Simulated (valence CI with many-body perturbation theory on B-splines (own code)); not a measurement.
# Forbidden lines of No95+

Method: configuration interaction combined with many-body perturbation theory (CI+MBPT): five valence electrons over a frozen Dirac-Fock core [He], radial functions for each j: 9 s, 9 p, 8 d, 6 f, 3 g, 1 h, with the one-electron correlation potential Σ1, the two-electron term Σ2, the three-electron term Σ3, Breit, model QED; selected CI, second order for the rest (own B-spline code, finite nucleus).

The last digits are not significant, and no measured levels were compared; by estimate large intervals hold to a few tenths of a per cent, small ones and those within an open d or f shell to about a per cent. Among the levels kept, up to 1500 cm⁻¹ of a level comes from second order outside the variational space, and about a tenth of that is noise between levels of different J, which matters for small intervals.

Lines 1 to 50 of 77 in falling wavelength, among levels below 26206 eV, chosen from the decays that carry over 1 % of a level's rate. Wavelengths and rates use the calculated energies. Electric multipoles are in the length gauge, E1 and E2 with the static RPA response of the core. Weak lines are less certain than strong ones. Lines between different terms over intervals too small for the method are left out, as are lines whose strength nearly cancels. The highest levels of a list are the least certain.

Levels are named by their leading jj configuration (3d3/2^4 stands for four electrons in 3d with j = 3/2), which in mixed levels can hold well under half, so a name can repeat and another be missing. Letters in brackets count levels of one name in rising energy.

| λ vac (nm) | Upper | Lower | Type | A (s⁻¹) | Branch % |
| --- | --- | --- | --- | --- | --- |
| 0.1857 | (2s^2 2p1/2 2p3/2^2) J=3/2 | (2s^2 2p1/2^2 2p3/2) J=3/2 | M1 | 2.44e+12 | 99.2 |
| 0.1852 | (2s^2 2p1/2 2p3/2^2) J=5/2 | (2s^2 2p1/2^2 2p3/2) J=3/2 | M1 | 4.03e+11 | 86.1 |
| 0.1852 | (2s^2 2p1/2 2p3/2^2) J=5/2 | (2s^2 2p1/2^2 2p3/2) J=3/2 | E2 | 6.49e+10 | 13.9 |
| 0.1850 | (2s^2 2p1/2 2p3/2 3p3/2) J=5/2 [a] | (2s^2 2p1/2^2 3p3/2) J=3/2 | M1 | 1.54e+12 | 2.5 |
| 0.1849 | (2s^2 2p1/2 2p3/2 3p3/2) J=1/2 [a] | (2s^2 2p1/2^2 3p3/2) J=3/2 | M1 | 1.16e+12 | 1.9 |
| 0.1848 | (2s^2 2p1/2 2p3/2 3d5/2) J=7/2 [a] | (2s^2 2p1/2^2 3d5/2) J=5/2 | M1 | 1.40e+12 | 1.1 |
| 0.1848 | (2s^2 2p1/2 2p3/2 3p3/2) J=3/2 [a] | (2s^2 2p1/2^2 3p3/2) J=3/2 | M1 | 6.65e+11 | 1.0 |
| 0.1847 | (2s^2 2p3/2^3) J=3/2 | (2s^2 2p1/2 2p3/2^2) J=1/2 | M1 | 6.14e+11 | 8.8 |
| 0.1847 | (2s^2 2p1/2 2p3/2 3p1/2) J=1/2 | (2s^2 2p1/2^2 3p1/2) J=1/2 | M1 | 1.65e+12 | 11.9 |
| 0.1846 | (2s^2 2p1/2 2p3/2 3p1/2) J=3/2 [a] | (2s^2 2p1/2^2 3p1/2) J=1/2 | M1 | 1.14e+12 | 7.3 |
| 0.1845 | (2s^2 2p1/2 2p3/2 3d5/2) J=9/2 | (2s^2 2p1/2^2 3d5/2) J=5/2 | E2 | 3.57e+10 | 1.5 |
| 0.1836 | (2s^2 2p1/2 2p3/2 3p3/2) J=3/2 [b] | (2s^2 2p1/2^2 3p3/2) J=3/2 | M1 | 9.95e+11 | 1.7 |
| 0.1826 | (2s^2 2p1/2 2p3/2^2) J=1/2 | (2s^2 2p1/2^2 2p3/2) J=3/2 | M1 | 1.26e+12 | 96.2 |
| 0.1826 | (2s^2 2p1/2 2p3/2^2) J=1/2 | (2s^2 2p1/2^2 2p3/2) J=3/2 | E2 | 4.98e+10 | 3.8 |
| 0.1822 | (2s^2 2p3/2^3) J=3/2 | (2s^2 2p1/2 2p3/2^2) J=5/2 | M1 | 6.40e+11 | 9.2 |
| 0.1822 | (2s^2 2p3/2^3) J=3/2 | (2s^2 2p1/2 2p3/2^2) J=5/2 | E2 | 1.06e+11 | 1.5 |
| 0.1820 | (2s^2 2p1/2 2p3/2 3p1/2) J=3/2 [b] | (2s^2 2p1/2^2 3p1/2) J=1/2 | M1 | 5.14e+11 | 1.8 |
| 0.1817 | (2s^2 2p3/2^3) J=3/2 | (2s^2 2p1/2 2p3/2^2) J=3/2 | M1 | 2.53e+12 | 36.5 |
| 0.07567 | (2s^2 2p1/2 2p3/2 3p1/2) J=1/2 | (2s^2 2p1/2 2p3/2^2) J=1/2 | M1 | 6.02e+11 | 4.3 |
| 0.07566 | (2s^2 2p1/2 2p3/2 3p1/2) J=3/2 [a] | (2s^2 2p1/2 2p3/2^2) J=1/2 | E2 | 1.55e+12 | 10.0 |
| 0.07566 | (2s^2 2p1/2 2p3/2 3p1/2) J=3/2 [a] | (2s^2 2p1/2 2p3/2^2) J=1/2 | M1 | 3.35e+11 | 2.2 |
| 0.07562 | (2s^2 2p1/2 2p3/2 3p1/2) J=5/2 | (2s^2 2p1/2 2p3/2^2) J=1/2 | E2 | 3.48e+12 | 19.5 |
| 0.07532 | (2s^2 2p1/2^2 3p1/2) J=1/2 | (2s^2 2p1/2^2 2p3/2) J=3/2 | E2 | 1.78e+13 | 90.4 |
| 0.07532 | (2s^2 2p1/2^2 3p1/2) J=1/2 | (2s^2 2p1/2^2 2p3/2) J=3/2 | M1 | 1.81e+12 | 9.2 |
| 0.07524 | (2s^2 2p1/2 2p3/2 3p1/2) J=1/2 | (2s^2 2p1/2 2p3/2^2) J=5/2 | E2 | 3.61e+12 | 26.0 |
| 0.07522 | (2s^2 2p1/2 2p3/2 3p1/2) J=3/2 [a] | (2s^2 2p1/2 2p3/2^2) J=5/2 | M1 | 1.16e+12 | 7.5 |
| 0.07522 | (2s^2 2p1/2 2p3/2 3p1/2) J=3/2 [a] | (2s^2 2p1/2 2p3/2^2) J=5/2 | E2 | 3.29e+11 | 2.1 |
| 0.07521 | (2s^2 2p1/2 2p3/2 3p1/2) J=3/2 [b] | (2s^2 2p1/2 2p3/2^2) J=1/2 | E2 | 1.93e+12 | 6.7 |
| 0.07518 | (2s^2 2p1/2 2p3/2 3p1/2) J=5/2 | (2s^2 2p1/2 2p3/2^2) J=5/2 | E2 | 1.00e+13 | 56.4 |
| 0.07518 | (2s^2 2p1/2 2p3/2 3p1/2) J=5/2 | (2s^2 2p1/2 2p3/2^2) J=5/2 | M1 | 8.62e+11 | 4.8 |
| 0.07516 | (2s^2 2p1/2 2p3/2 3p1/2) J=1/2 | (2s^2 2p1/2 2p3/2^2) J=3/2 | E2 | 5.42e+12 | 39.0 |
| 0.07516 | (2s^2 2p1/2 2p3/2 3p1/2) J=1/2 | (2s^2 2p1/2 2p3/2^2) J=3/2 | M1 | 1.54e+12 | 11.1 |
| 0.07514 | (2s^2 2p1/2 2p3/2 3p1/2) J=3/2 [a] | (2s^2 2p1/2 2p3/2^2) J=3/2 | E2 | 1.03e+13 | 66.0 |
| 0.07510 | (2s^2 2p1/2 2p3/2 3p1/2) J=5/2 | (2s^2 2p1/2 2p3/2^2) J=3/2 | E2 | 2.51e+12 | 14.1 |
| 0.07478 | (2s^2 2p1/2 2p3/2 3p1/2) J=3/2 [b] | (2s^2 2p1/2 2p3/2^2) J=5/2 | E2 | 9.76e+12 | 34.0 |
| 0.07478 | (2s^2 2p1/2 2p3/2 3p1/2) J=3/2 [b] | (2s^2 2p1/2 2p3/2^2) J=5/2 | M1 | 3.04e+11 | 1.1 |
| 0.07470 | (2s^2 2p1/2 2p3/2 3p1/2) J=3/2 [b] | (2s^2 2p1/2 2p3/2^2) J=3/2 | E2 | 1.23e+12 | 4.3 |
| 0.07470 | (2s^2 2p1/2 2p3/2 3p1/2) J=3/2 [b] | (2s^2 2p1/2 2p3/2^2) J=3/2 | M1 | 8.57e+11 | 3.0 |
| 0.06800 | (2s 2p1/2^2 2p3/2 3p3/2) J=7/2 | (2s 2p1/2^2 2p3/2^2) J=3/2 | E2 | 6.82e+11 | 1.2 |
| 0.06736 | (2s 2p1/2^2 2p3/2 3p3/2) J=7/2 | (2s 2p1/2^2 2p3/2^2) J=5/2 | E2 | 6.50e+12 | 11.7 |
| 0.06735 | (2s^2 2p1/2 2p3/2 3p3/2) J=3/2 [b] | (2s^2 2p1/2 2p3/2^2) J=1/2 | E2 | 3.90e+12 | 6.7 |
| 0.06733 | (2s^2 2p1/2 2p3/2 3p3/2) J=5/2 [b] | (2s^2 2p1/2 2p3/2^2) J=1/2 | E2 | 3.70e+12 | 2.8 |
| 0.06727 | (2s 2p1/2^2 2p3/2 3p3/2) J=1/2 [b] | (2s 2p1/2^2 2p3/2^2) J=3/2 | E2 | 1.20e+13 | 1.8 |
| 0.06722 | (2s^2 2p1/2^2 3p3/2) J=3/2 | (2s^2 2p1/2^2 2p3/2) J=3/2 | E2 | 9.98e+12 | 17.1 |
| 0.06719 | (2s^2 2p1/2 2p3/2 3p3/2) J=5/2 [a] | (2s^2 2p1/2 2p3/2^2) J=5/2 | E2 | 1.58e+12 | 2.6 |
| 0.06717 | (2s^2 2p1/2 2p3/2 3p3/2) J=1/2 [a] | (2s^2 2p1/2 2p3/2^2) J=5/2 | E2 | 2.26e+12 | 3.6 |
| 0.06716 | (2s^2 2p1/2 2p3/2 3p3/2) J=3/2 [a] | (2s^2 2p1/2 2p3/2^2) J=5/2 | E2 | 5.41e+12 | 8.4 |
| 0.06715 | (2s^2 2p1/2 2p3/2 3p3/2) J=7/2 | (2s^2 2p1/2 2p3/2^2) J=5/2 | E2 | 7.18e+12 | 10.7 |
| 0.06712 | (2s^2 2p1/2 2p3/2 3p3/2) J=5/2 [a] | (2s^2 2p1/2 2p3/2^2) J=3/2 | E2 | 6.36e+12 | 10.5 |
| 0.06711 | (2s^2 2p1/2 2p3/2 3p3/2) J=1/2 [a] | (2s^2 2p1/2 2p3/2^2) J=3/2 | E2 | 5.82e+12 | 9.3 |

The calculation behind this took 2.4 min of wall time on one thread of Arm Neoverse V2. The host was shared with other jobs.
